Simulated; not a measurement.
`OB[SiH2][ZnH]` + `C=O` → `O=C[SiH2]BO` + `[ZnH2]`  (formal exchange of groups at the Si–Zn bond)

Calculated with an electronic-structure code (gas phase, PBE0-D4/def2-TZVP geometries, no zero-point term in ΔE). CCSD(T)/CBS adds triple-zeta CCSD(T) − MP2 to the extrapolated MP2 energy (def2 sets, frozen cores). This one scheme is used for every species. Functionals use def2-TZVPP. Scalar relativity is left out up to krypton. One conformer a species, not always the lowest.

`OB[SiH2][ZnH]`:

Cartesian coordinates in Å:
```
O 0.114 0.969 1.941
B -0.657 0.613 0.886
Si -0.137 -0.980 -0.233
Zn 1.179 -0.252 -2.081
H -0.192 1.764 2.388
H -1.610 1.296 0.600
H -1.366 -1.646 -0.762
H 0.628 -1.999 0.547
H 2.041 0.235 -3.285
```

`C=O`:

```xyz
4

C    -0.004    0.003   -0.001
O     0.936   -0.693    0.246
H    -1.043   -0.311    0.223
H     0.111    1.002   -0.468
```

`O=C[SiH2]BO`:

Cartesian coordinates in Å:
```
O -1.318 -1.077 1.017
C -1.545 -0.352 0.069
Si -0.108 0.618 -0.787
B 1.569 0.097 0.252
O 1.435 -0.758 1.275
H -2.598 -0.269 -0.282
H -0.483 2.060 -0.729
H -0.129 0.216 -2.223
H 2.668 0.508 0.005
H 0.509 -1.041 1.405
```

`[ZnH2]`:

Z-matrix (Å, degrees):
```
Zn
H 1 1.544
H 1 1.544 2 180.0
```

```json
{"level": "PBE-D4", "ΔE (kJ/mol)": "31.2"}
{"level": "r2SCAN-D4", "ΔE (kJ/mol)": "28.8"}
{"level": "B2PLYP", "ΔE (kJ/mol)": "29.6"}
{"level": "PBE", "ΔE (kJ/mol)": "34.1"}
{"level": "CCSD/def2-TZVPP", "ΔE (kJ/mol)": "31.1"}
{"level": "CCSD(T)/def2-TZVPP", "ΔE (kJ/mol)": "28.6"}
{"level": "MP2/CBS(def2)", "ΔE (kJ/mol)": "31.8"}
{"level": "CCSD/CBS(def2)", "ΔE (kJ/mol)": "33.6"}
```

**Question.** What does CCSD(T)/CBS give? (An estimate is asked.)

**Answer.** The program gave: +31.0 kJ/mol. The listed levels differ from it by 0.2, -2.2, -1.4, 3.1, 0.1, -2.4, 0.8, 2.6 kJ/mol.

Largest T1 diagnostic among the species: 0.017.

In def2-TZVPP, CCSD(T) changes the Hartree–Fock value by −8.1 kJ/mol (the triples alone add −2.5 kJ/mol) and MP2 by −7.3 kJ/mol. The D4 term adds −4.7 kJ/mol with B3LYP and −2.3 kJ/mol with PBE0; it sums over pairs of atoms, weighted by their polarisabilities, and B3LYP, whose exchange is more repulsive, gets the larger term.

CCSD(T)/CBS has its own doubt, a few kJ/mol, so smaller differences from it don't rank the levels.

B3LYP here is the variant with VWN-RPA as its local correlation; programs differ in this.

Wall-clock times of runs on species here (3 to 10 atoms): PBE0-D4/def2-TZVPP single point (4 runs), 0.35 to 2.9 s each; PBE-D4/def2-TZVPP single point (4 runs), 0.4 to 2.4 s each; r2SCAN-D4/def2-TZVPP single point (4 runs), 0.75 to 4.4 s each; PBE0-D4/def2-TZVP vibrational analysis (3 runs), 4 s to 1.8 min each; PBE0-D4/def2-TZVP relaxation (4 runs), 3.4 to 68 s each; CCSD(T)/def2-TZVPP single point (2 runs), 1 s to 1.7 min each. They ran on 2 to 4 threads of Arm Neoverse V1 (where recorded). Some hosts were shared, and the program was a development build.
